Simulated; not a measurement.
The numbers below are computed, except where a source is named.
F IV, configuration [He] 2s2 2p2 (the NIST ground configuration).

Code: a radial shooting solver on a logarithmic mesh with Libxc functionals. Model: non-relativistic Kohn-Sham, r2SCAN, spin-polarised, spherical densities, point nucleus; open shells are filled with parallel spins first; meta-GGA in the generalised Kohn-Sham scheme.

Energy parts (Ry):
part                      energy
total                 -190.87894
kinetic                190.57836
electron-nucleus      -426.90819
Hartree                 62.50416
exchange-correlation   -17.05327

Orbitals (lengths in bohr, moments of r in powers of bohr; <r^-3> diverges for s and p1/2; r(max) is where P^2 peaks):
| orbital | occ. | eigenvalue (Ry) | <r> | <r^-3> | r(max) | <r^2> |
|---|---|---|---|---|---|---|
| 1s up | 1 | -54.97066 | 0.1764 | - | 0.1147 | 0.04199 |
| 1s down | 1 | -54.75050 | 0.1755 | - | 0.1145 | 0.04149 |
| 2s up | 1 | -7.01557 | 0.8680 | - | 0.7137 | 0.8901 |
| 2s down | 1 | -6.46909 | 0.8926 | - | 0.7278 | 0.9430 |
| 2p up | 2 | -5.58185 | 0.8181 | 12.13 | 0.6220 | 0.8246 |
| 2p down | 0 | -4.99003 | 0.8547 | 11.25 | 0.6471 | 0.9038 |

The highest occupied level is 2p up at -75.945 eV. For comparison, the ionisation energy in NIST's Atomic Spectra Database is 87.18 eV (semi-empirical). In exact Kohn-Sham theory the highest level is minus the ionisation energy, but local and semilocal functionals leave it too shallow, through self-interaction and a potential that decays too fast; potentials with the right tail come closer.

Cost: the run behind this took 0.06 s of wall time on one thread (processor not recorded).
